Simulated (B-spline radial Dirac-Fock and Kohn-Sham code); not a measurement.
# M5 emission of Fm²⁺

System: the Fm²⁺ ion in the configuration [Rn] 5f12.

Calculated with a radial finite-basis atomic code, using a relativistic independent-particle model: LDA orbitals of the hole state, radiative multipoles to third order, Auger rates from the Coulomb interaction with a continuum orbital, Dirac-Fock energies.

| line | multipole | energy (eV) | rate (s⁻¹) | share (%) |
| --- | --- | --- | --- | --- |
| Mζ1 (M5-N3) | E1 | 3110.0 | 1.11e+13 | 2.49 |
| Mα2 (M5-N6) | E1 | – | 1.91e+13 | 4.30 |
| Mα1 (M5-N7) | E1 | – | 3.74e+14 | 84.3 |
| M5-O3 | E1 | 4216.0 | 2.73e+12 | 0.615 |
| M5-P3 | E1 | 4472.7 | 4.03e+11 | 0.0909 |
| M5-O6 | E1 | 4489.1 | 1.78e+12 | 0.401 |
| M5-O7 | E1 | 4491.3 | 3.44e+13 | 7.75 |

The listed lines hold 100.0 % of the radiative rate. A dash stands for an energy that rests on an unreliable hole state. The radiative width is 0.292 eV in the length form and 0.293 eV in the velocity form; the two differ because the transition energies are not eigenvalue differences of the potential that gave the orbitals.
